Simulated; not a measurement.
Reactions of C$_{2}$H$_{7}$AlSn (`[AlH2][CH]=[CH][SnH3]`).

Computed with an electronic-structure code on PBE0-D4/def2-TZVP structures; ΔE is electronic, products minus reactants. CBS: MP2 limit from def2 TZ/QZ plus the TZ coupled-cluster correction, frozen cores. This one scheme is used for every species. Double bonds are as drawn, so ΔE can hold a change between cis and trans. DFT in def2-TZVPP. def2 core potentials past Kr. For Br, Se, Sn outer-core shells are correlated without core-valence functions, which leaves a few kJ/mol of doubt a bond. Scalar relativity is left out up to krypton. One conformer a species, not always the lowest.

| reaction | PBE-D4 (kJ/mol) |
| --- | --- |
| `[AlH2]/[CH]=[CH]/[SnH3]` + HBr → `[Br][SnH3]` + `C=[CH][AlH2]` | -121 |
| `[AlH2]/[CH]=[CH]/[SnH3]` + H₂Se → `[SeH][SnH3]` + `C=[CH][AlH2]` | -97 |
| `[AlH2]/[CH]=[CH]/[SnH3]` + `[AlH2][SH]` → `[AlH2][S][AlH2]` + `C=[CH][SnH3]` | -114 |
| `[AlH2]/[CH]=[CH]/[SnH3]` + `F/C=C\S` → `F/C=C/[S][AlH2]` + `C=[CH][SnH3]` | -101 |
| `[AlH2]/[CH]=[CH]/[SnH3]` + HCl → `[AlH2]/[CH]=C/Cl` + `[SnH4]` | 8 |
| `[AlH2]/[CH]=[CH]/[SnH3]` + `FC1N[SiH2]1` → `F[C@H]1N[Si@@H]1[AlH2]` + `C=[CH][SnH3]` | -19 |
| `[AlH2]/[CH]=[CH]/[SnH3]` + `C=C(N)[SiH3]` → `C=C([SiH3])[NH][AlH2]` + `C=[CH][SnH3]` | -90 |
| `[AlH2]/[CH]=[CH]/[SnH3]` + `C=C[SiH2]S` → `C=C[SiH2][S][AlH2]` + `C=[CH][SnH3]` | -120 |
| `[AlH2]/[CH]=[CH]/[SnH3]` + `O[SiH2][SiH3]` → `[SiH3][SiH2][O][SnH3]` + `C=[CH][AlH2]` | -49 |
| `[AlH2]/[CH]=[CH]/[SnH3]` + `N[SiH2][SiH3]` → `[AlH2][NH][SiH2][SiH3]` + `C=[CH][SnH3]` | -98 |

(1) Give the CCSD(T)/CBS values in the same order. (Best estimate.)

Largest T1 diagnostic: 0.015, for `F[C@H]1N[Si@@H]1[AlH2]`.

Answers

(1) The calculation gave: -126, -99, -120, -100, 27, -5, -96, -123, -60, -105 kJ/mol.

Wall times of runs on species here (2 to 13 atoms): PBE-D4/def2-TZVPP single point (24 runs), 0.25 to 6 s each; PBE0-D4/def2-TZVP vibrational analysis (17 runs), 1.5 s to 3.6 min each. They ran on 2 to 4 threads of various AMD EPYC and Arm Neoverse processors (where recorded). Some hosts were shared, so the times are rough. The program was a development build.
